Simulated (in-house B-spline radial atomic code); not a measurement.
# Binding energies in the actinium ion Ac⁶⁺

NIST's tabulated ground configuration is [Xe] 4f14 5d10 6s2 6p3; each binding energy is the energy of the ion with one electron taken from that subshell, relaxed, less that of the parent. All numbers are computed (Dirac-Hartree-Fock, average of configuration; Fermi nucleus of rms radius 5.66974 fm) with a radial B-spline atomic code at the basis-set limit, not measured. Energies include first-order Breit, QED and recoil terms.

```csv
subshell,X-ray name,binding energy (eV),-ε (eV),relaxation (eV)
1s,K,106827,107581.4,98.7
2s,L1,19927.5,20074.3,57.9
3s,M1,5084.2,5134.2,31.3
3d3/2,M4,3446.5,3486.7,33.4
3d5/2,M5,3296,3333.0,32.4
4s,N1,1350.5,1367.7,12.7
4d3/2,N4,755.2,767.6,11.4
4d5/2,N5,719.7,731.1,11.0
4f5/2,N6,391,402.3,11.6
4f7/2,N7,382.4,393.2,11.3
5s,O1,351.9,356.4,3.5
5d3/2,O4,156.7,159.0,2.3
5d5/2,O5,150.4,152.5,2.1
6s,P1,105.6,106.2,0.5
6p,-,81.95,82.35,0.32
```

Relaxation = -ε minus the binding energy without Breit, QED and recoil terms.

Emission lines follow as differences of binding energies, with λ = 12398.42 eV·Å / E:

| line | holes | energy (eV) | wavelength (Å) |
| --- | --- | --- | --- |
| M5-N7 | 3d5/2 → 4f7/2 | 2913.6 | 4.2554 |
| M4-N6 | 3d3/2 → 4f5/2 | 3055.5 | 4.0577 |

(1) What does it cost to remove both a 5d5/2 and a 5d3/2 electron?

(2) What does it cost to remove both a 3d3/2 and a 4s electron?

(3) What does it cost to remove both a 3d5/2 and a 4f7/2 electron?

Answers

(1) 328.26 eV, which is 21.19 eV more than the two single binding energies together.

(2) 4850.6 eV, which is 53.57 eV more than the two single binding energies together.

(3) 3726.4 eV, which is 47.96 eV more than the two single binding energies together.

Run times: 36 timed runs behind this took 1 to 1.5 s of wall time each (median 1.1 s), on one thread (processor not recorded).
